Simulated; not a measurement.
Co+, 26 electrons, occupied as [Ar] 3d6 4p2 (not the ground configuration). Calculated with a radial shooting solver on a logarithmic mesh with Libxc functionals: scalar-relativistic Kohn-Sham, SCAN, spin-polarised, spherical densities, finite nucleus; open shells are filled with parallel spins first; meta-GGA in the generalised Kohn-Sham scheme; Fermi nuclear charge, rms radius 3.7875 fm.

Radial electron density D(r) = 4 pi r^2 rho(r):

```
   r/bohr * D(r) (the largest magnitude, 36.6, reaches the edge; | marks zero)
 0.005519 |     *
 0.007245 |         *
 0.009509 |              *
  0.01248 |                    *
  0.01625 |                            *
  0.02133 |                                     *
    0.028 |                                            *
  0.03675 |                                                *
  0.04824 |                                               *
  0.06332 |                                         *
  0.08312 |                                      *
   0.1091 |                                         *
   0.1432 |                                                  *
    0.188 |                                                      *
   0.2467 |                                            *
   0.3238 |                           *
   0.4251 |                     *
   0.5579 |                         *
   0.7323 |                          *
   0.9613 |                 *
    1.252 |        *
    1.643 |  *
    2.157 | *
    2.831 |*
    3.715 |*
    4.877 *
    6.401 *
    8.402 *
```

D(r) has 3 maxima, at r = 0.0392, 0.179, 0.655 bohr, and minima at 0.0851, 0.418 bohr, inside which lie 2.11, 10.72 electrons.

Timing: the calculation behind this took 0.18 s (wall time) on one thread (processor not recorded).
